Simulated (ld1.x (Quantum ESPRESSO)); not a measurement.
**Pseudopotential generation for N: TM, PBEsol, scalar-relativistic.**

```
Element                 : N
Generator               : ld1.x (Quantum ESPRESSO) 7.5
Type                    : norm-conserving Troullier–Martins (Kleinman–Bylander form)
Functional              : PBEsol
Relativity              : scalar-relativistic
Frozen core             : [He]
Valence charge          : 5
Reference configuration : 2s2 2p3
Partial waves           : 2s (bound): rc 0.75 bohr; 2p (bound): rc 1.95 bohr; 3d channel at 0.45 Ry: rc 1.70 bohr
Local potential         : the d channel
Core correction         : a·sin(br)/r model core inside 0.35 bohr
```

Calculated quality:

- Cutoffs needed: 100 Ry and 230 Ry (the cutoffs (Ry, on a coarse ladder) from which the occupation-weighted sum of valence levels, in a spherical-Bessel basis at the reference potential, stays within 10 and 1 mRy of its value at 400 Ry)
- Ghost test: no extra level below or beside the all-electron valence levels (s, p, d, f tested) (spherical-Bessel basis up to 400 Ry, 20 bohr box)
- Largest excitation error: +2467 meV (all-electron minus pseudo) for 2s1 2p0, out of 7 test configurations

Generation and tests took about 3 s on one core of a shared server CPU.
